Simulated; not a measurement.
Values are calculated unless marked as measured or tabulated.
Species: Fm3+. Configuration: [Rn] 5f10.5 7p0.5 (fractional occupations, a model configuration). Level of theory: scalar-relativistic Kohn-Sham, PBE, spin-polarised, spherical densities, finite nucleus; open shells are filled with parallel spins first (spin-orbit coupling, left out, can overturn this in heavy ions); Fermi nuclear charge, rms radius 5.89 fm (estimated from 0.836 A^(1/3) + 0.57 fm) (a radial shooting solver on a logarithmic mesh with Libxc functionals).

Unscreened Slater integrals over Kohn-Sham orbitals (cm^-1). They are taken over the spin-up orbitals.

F0(7p,7p): 54135
F2(7p,7p): 30112
F0(7p,5f): 69598
F2(7p,5f): 12990
G2(7p,5f): 3486.2
G4(7p,5f): 3155.0
F0(7p,6p): 67071
F2(7p,6p): 18637
G0(7p,6p): 3409.3
G2(7p,6p): 4835.5
F0(7p,6s): 68645
G1(7p,6s): 6349.4
F0(5f,5f): 192240
F2(5f,5f): 95905
F4(5f,5f): 62812
F6(5f,5f): 46196
F0(5f,6p): 148040
F2(5f,6p): 64004
G2(5f,6p): 39468
G4(5f,6p): 29584
F0(5f,6s): 171840
G3(5f,6s): 52006
F0(6p,6p): 129540
F2(6p,6p): 71070
F0(6p,6s): 141840
G1(6p,6s): 86896
F0(6s,6s): 160510

Derived for the open shells (J is the average intra-shell exchange parameter used in DFT+U). 5f: F4/F2 = 0.655, F6/F2 = 0.482, J = (286 F2 + 195 F4 + 250 F6)/6435 = 7961 cm^-1. 7p: J = F2/5 = 6022 cm^-1.

The calculation behind this took 0.35 s of wall time on one thread (processor not recorded).
